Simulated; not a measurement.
Species: the uranium ion U+. Configuration: [Rn] 5f4 7p1 (not the ground configuration).

Calculated with a radial shooting solver on a logarithmic mesh with Libxc functionals: scalar-relativistic Kohn-Sham, PBE, spin-polarised, spherical densities, finite nucleus; open shells are filled with parallel spins first (spin-orbit coupling, left out, can overturn this in heavy ions); Fermi nuclear charge, rms radius 5.8571 fm.

Energy parts (hartree):
total: -27961.1176
kinetic: 32836.2492
electron-nucleus: -70725.6715
Hartree: 10400.0552
exchange-correlation: -471.7505

Orbitals (lengths in bohr, moments of r in powers of bohr; r(90%) holds 90 % of the orbital's charge):
orbital  occ.  eigenvalue (hartree)      <r^2>  r(90%)
1s up       1             -4260.086  0.0002620  0.0253
1s down     1             -4260.086  0.0002620  0.0253
2s up       1             -796.7293   0.003913  0.0896
2s down     1             -796.7292   0.003913  0.0896
2p up       3             -662.4646   0.003496  0.0874
2p down     3             -662.4644   0.003496  0.0874
3s up       1             -201.2548    0.02506   0.217
3s down     1             -201.2434    0.02505   0.217
3p up       3             -163.9561    0.02685   0.228
3p down     3             -163.9442    0.02685   0.228
3d up       5             -131.4663    0.02236   0.214
3d down     5             -131.4572    0.02236   0.214
4s up       1             -51.36104     0.1157   0.458
4s down     1             -51.35345     0.1157   0.458
4p up       3             -39.16804     0.1350   0.498
4p down     3             -39.16177     0.1350   0.498
4d up       5             -26.85529     0.1474   0.529
4d down     5             -26.84850     0.1474   0.529
4f up       7             -13.80522     0.1473   0.550
4f down     7             -13.79426     0.1472   0.549
5s up       1             -11.50359     0.4988   0.943
5s down     1             -11.46525     0.4972   0.941
5p up       3              -7.74596     0.6358    1.07
5p down     3              -7.69358     0.6329    1.07
5d up       5              -3.78386     0.8943    1.29
5d down     5              -3.71518     0.8890    1.29
5f up       4              -0.31530      3.061    2.58
5f down     0              -0.24027      3.335    2.72
6s up       1              -1.95640      2.459    2.11
6s down     1              -1.87522      2.484    2.12
6p up       3              -1.07219      3.788    2.65
6p down     3              -1.00485      3.870    2.68
7p up       1              -0.22209      28.81    7.28

The highest occupied level is 7p up at -6.043 eV. The configuration is held as typed, so some empty levels lie below it. The electron density at the nucleus is 6.766e+06 e/bohr^3 (large components only). Spin moment in Bohr magnetons: 5. The density falls to 0.001 e/bohr^3 at r = 4.88 bohr.

Run time: the calculation behind this took 0.37 s of wall time on one thread (processor not recorded).
